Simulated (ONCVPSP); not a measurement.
An all-electron radial function and its pseudo partner (radium (Ra))

Columns: radius, all-electron u(r) and pseudo u(r) of the 6s shell (level -34.97 eV) of radium in the configuration [Xe] 4f14 5d10 6s2 6p6 7s2; PBE, scalar-relativistic, ONCV scheme, ONCVPSP 4.0.1.

```
r (bohr)  all-electron  pseudo
   0.152       -0.1300  0.1019
   0.305        0.2988  0.2067
   0.458       -0.2833  0.3148
   0.610       -0.5044  0.4241
   0.762       -0.2552  0.5314
   0.915        0.1589  0.6315
   1.068        0.5258  0.7164
   1.220        0.7708  0.7793
   1.372        0.8970  0.8158
   1.525        0.9306  0.8237
   1.678        0.9003  0.8037
   1.830        0.8321  0.7596
   1.982        0.7445  0.6973
   2.135        0.6497  0.6229
   2.288        0.5567  0.5435
   2.440        0.4707  0.4652
   2.592        0.3936  0.3918
   2.745        0.3258  0.3254
   2.898        0.2678  0.2677
   3.050        0.2191  0.2190
   3.202        0.1784  0.1784
   3.355        0.1445  0.1445
   3.508        0.1166  0.1166
   3.660        0.0941  0.0940
   3.812        0.0757  0.0757
   3.965        0.0607  0.0607
```

Problem. How many radial nodes do the two functions have?

Solution. The all-electron 6s function has n − l − 1 = 5 (the table is too coarse to show those close to the nucleus); the pseudo-wave has 0, since the states of the same l below it are removed with the core.

Problem. At about which radius was the pseudo-wave matched?

Solution. 3.05 bohr. The columns agree to 0.0005 from 2.75 bohr on; several derivatives are matched, so the curves merge somewhat inside the radius.

Problem. Where does each function peak?

Solution. Outermost all-electron maximum near 1.52 bohr, pseudo maximum near 1.52 bohr (to the table’s step).

Problem. Is the pseudo-wave norm-conserving?

Solution. Yes: the ONCV scheme keeps the norm inside the radius equal to the all-electron one, which fixes the energy derivative of the logarithmic derivative at the level.

Cost: the ONCVPSP run behind this took 3.2 s (wall time) on one thread (processor not recorded).
